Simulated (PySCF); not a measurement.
One ligand Y is varied and pulled off as a radical: Ta(F)4–Y. All species are isolated molecules in the gas phase. One relaxed conformer stands for each flexible species; it need not be the lowest. Multiplicities are imposed; where one is given, others were not computed. Strings in code marks are SMILES.

The HOMO–LUMO gap from two functionals at the same geometries (PBE-D3(BJ)/def2-SVP), both in PySCF: PBE-D3(BJ)/def2-TZVP and B3LYP-D3(BJ)/def2-TZVP. B3LYP has the VWN-RPA correlation part, as in Gaussian. 

```tsv
species	B3LYP-D3(BJ)/def2-TZVP (eV)
Y = OH	8.12
Y = CH3 ([Ta(F)4(CH3)])	6.70
Y = OCH3	7.74
```

### Question
What does PBE-D3(BJ)/def2-TZVP give for each?

### Answer

- Y = OH: 6.03
- Y = CH3 ([Ta(F)4(CH3)]): 4.90
- Y = OCH3: 5.80
Over these rows, drawn at random from the members with no instability flagged (it was tested for open shells, ions and some series alone), PBE minus B3LYP-D3(BJ): mean -1.94 eV, from -2.09 eV to -1.80 eV.
